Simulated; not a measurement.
`[BH2][GeH]([CH3])[OH]` + `F[SiH2]C(F)[SiH3]` → `BC([SiH3])[SiH2]F` + `[CH3][GeH]([OH])[F]`  (redistribution)

Program: an electronic-structure code. Geometries: PBE0-D4/def2-TZVP. ΔE: electronic, gas phase. CBS: MP2 limit from def2 TZ/QZ plus the TZ coupled-cluster correction, frozen cores. Functionals use def2-TZVPP. For Ge outer-core shells are correlated without core-valence functions, which leaves a few kJ/mol of doubt a bond. Scalar relativity is left out up to krypton. Each species was taken in one conformer, which may not be the lowest.

`[BH2][GeH]([CH3])[OH]`:

```xyz
11

B    -0.368    1.701    1.019
Ge    0.507    0.188   -0.059
C    -0.495   -1.495   -0.010
O     0.613    0.743   -1.764
H    -0.702    2.725    0.506
H    -0.554    1.561    2.192
H     1.949   -0.096    0.442
H    -1.499   -1.350   -0.412
H    -0.574   -1.862    1.015
H     0.016   -2.250   -0.610
H     1.106    0.135   -2.318
```

`F[SiH2]C(F)[SiH3]`:

```xyz
11

F     0.963    1.547    1.559
Si   -0.488    1.184    0.988
C    -0.247    0.277   -0.648
F    -1.542    0.054   -1.162
Si    0.680   -1.375   -0.555
H    -1.242    2.441    0.778
H    -1.174    0.310    1.968
H     0.280    0.935   -1.351
H    -0.010   -2.278    0.400
H     0.720   -2.001   -1.900
H     2.059   -1.095   -0.078
```

`BC([SiH3])[SiH2]F`:

Z-matrix (Å, degrees):
```
C
Si 1 1.892
Si 1 1.861 2 103.9
B 1 1.536 2 109.6 3 -117.5
H 1 1.095 2 107.9 3 117.1
H 2 1.490 1 109.8 3 -37.8
H 2 1.483 1 110.6 3 82.0
H 2 1.484 1 109.5 3 -156.9
F 3 1.603 1 110.5 2 -165.1
H 3 1.482 1 110.4 2 76.5
H 3 1.483 1 110.0 2 -46.6
H 4 1.196 1 121.7 2 -117.8
H 4 1.200 1 119.6 2 62.1
```

`[CH3][GeH]([OH])[F]`:

Cartesian coordinates in Å:
```
C -0.064 0.606 -1.180
Ge 0.306 -0.408 0.411
O -1.149 -0.348 1.411
F 1.564 0.407 1.304
H -0.407 1.600 -0.894
H -0.843 0.115 -1.765
H 0.837 0.697 -1.787
H 0.818 -1.850 0.259
H -1.063 -0.821 2.242
```

(1) Is it downhill or uphill in electronic energy at CCSD(T)/CBS, and by how much? (Best estimate.)

(2) What do these levels give: PBE0-D4, ωB97X-V, HF/def2-TZVPP, CCSD/def2-TZVPP, HF/def2-QZVPP, CCSD/CBS(def2)? (An estimate is asked.)

Largest T1 diagnostic among the species: 0.012.

Answers

(1) The program gave: Downhill: ΔE = -272.0 kJ/mol.

(2) Computed: PBE0-D4 -267.0, ωB97X-V -265.3, HF/def2-TZVPP -265.5, CCSD/def2-TZVPP -270.0, HF/def2-QZVPP -268.4, CCSD/CBS(def2) -270.0 kJ/mol.

The D4 term adds −4.8 kJ/mol with B3LYP and −2.4 kJ/mol with PBE0; it sums over pairs of atoms, weighted by their polarisabilities, and B3LYP, whose exchange is more repulsive, gets the larger term. In def2-TZVPP, CCSD(T) changes the Hartree–Fock value by −6.5 kJ/mol (the triples alone add −2.0 kJ/mol) and MP2 changes it by −25.2 kJ/mol. From PBE to PBE0 (25 % exact exchange), in def2-TZVPP and without D4, ΔE moves by −9.3 kJ/mol.

B3LYP here is the variant with VWN-RPA as its local correlation; programs differ in this.

Wall times of runs on species here (9 to 13 atoms): PBE0-D4/def2-TZVPP single point (4 runs), 2.2 to 4.1 s each; wB97X-V/def2-TZVPP single point (4 runs), 6 to 11 s each; MP2/def2-QZVPP single point (4 runs), 16 to 43 s each; PBE0-D4/def2-TZVP relaxation (4 runs), 21 to 60 s each; PBE0-D4/def2-TZVP vibrational analysis (2 runs), 86 s to 2.9 min each; CCSD(T)/def2-TZVPP single point (4 runs), 1.8 to 4.4 min each. They ran on 4 threads of Arm Neoverse V1 or Arm Neoverse V2 (where recorded). Some hosts were shared with other jobs. The program was a development build.
